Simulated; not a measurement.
Neutral meitnerium, 109 electrons, occupied as [Rn] 5f14 6d7 7s2 (a chosen configuration; the ground configuration is not known). Calculated with a radial shooting solver on a logarithmic mesh with Libxc functionals: scalar-relativistic Kohn-Sham, PBE, spin-unpolarised, spherical densities, point nucleus.

Normalised radial functions P(r) = r R(r), r in bohr:

r	5p	6p	7s
0.001609	0.0248	0.0106	0.0545
0.001888	0.0315	0.0135	0.0573
0.002198	0.0396	0.0169	0.0594
0.002579	0.0501	0.0214	0.0611
0.003003	0.0626	0.0268	0.0619
0.003524	0.0788	0.0337	0.0615
0.004135	0.0989	0.0423	0.0597
0.004814	0.1221	0.0522	0.0563
0.005649	0.1515	0.0648	0.0505
0.006577	0.1847	0.0790	0.0427
0.007718	0.2254	0.0964	0.0316
0.008985	0.2693	0.1152	0.0185
0.01054	0.3204	0.1370	0.0018
0.01227	0.3716	0.1588	-0.0161
0.0144	0.4250	0.1816	-0.0363
0.01677	0.4703	0.2008	-0.0552
0.01968	0.5048	0.2154	-0.0727
0.02291	0.5160	0.2199	-0.0842
0.02688	0.4937	0.2100	-0.0877
0.03155	0.4248	0.1801	-0.0793
0.03673	0.3079	0.1296	-0.0583
0.0431	0.1286	0.0525	-0.0227
0.05018	-0.0859	-0.0395	0.0208
0.05888	-0.3318	-0.1444	0.0689
0.06855	-0.5430	-0.2336	0.1059
0.08044	-0.6827	-0.2909	0.1221
0.09365	-0.6805	-0.2861	0.1055
0.1099	-0.4957	-0.2018	0.0509
0.1279	-0.1525	-0.0504	-0.0268
0.1501	0.3135	0.1502	-0.1109
0.1762	0.7472	0.3289	-0.1622
0.2051	0.9726	0.4075	-0.1519
0.2407	0.8833	0.3384	-0.0699
0.2802	0.4616	0.1250	0.0533
0.3288	-0.2301	-0.1896	0.1770
0.3828	-0.9233	-0.4603	0.2301
0.4492	-1.4589	-0.5854	0.1780
0.523	-1.6443	-0.4786	0.0334
0.6137	-1.4965	-0.1441	-0.1601
0.7145	-1.1478	0.2864	-0.3044
0.8384	-0.7301	0.7144	-0.3452
0.9761	-0.4031	0.9852	-0.2539
1.145	-0.1801	1.0731	-0.0455
1.344	-0.0658	0.9776	0.2168
1.565	-0.0206	0.7804	0.4502
1.836	-0.0048	0.5398	0.6261
2.138	-0.0009	0.3366	0.7030
2.509	-0.0001	0.1794	0.6904
2.921	0.0000	0.0863	0.6091
3.427	0.0000	0.0341	0.4815
3.99	0.0000	0.0119	0.3502
4.682	0.0000	0.0032	0.2266
5.451	0.0000	0.0007	0.1352
6.397	0.0000	0.0001	0.0694
7.447	0.0000	0.0000	0.0321
8.739	0.0000	0.0000	0.0121

5p: eigenvalue -428.67 eV, 3 radial nodes at r = 0.0473, 0.135, 0.313 bohr, <r> = 0.551 bohr, 90 % of the charge inside 0.780 bohr. 6p: eigenvalue -50.531 eV, 4 radial nodes at r = 0.0471, 0.133, 0.299, 0.647 bohr, <r> = 1.26 bohr, 90 % of the charge inside 1.80 bohr. 7s: eigenvalue -8.193 eV, 6 radial nodes at r = 0.0107, 0.0468, 0.122, 0.263, 0.538, 1.18 bohr, <r> = 2.68 bohr, 90 % of the charge inside 3.95 bohr.

The calculation behind this took 4.1 s of wall time on one thread (processor not recorded).
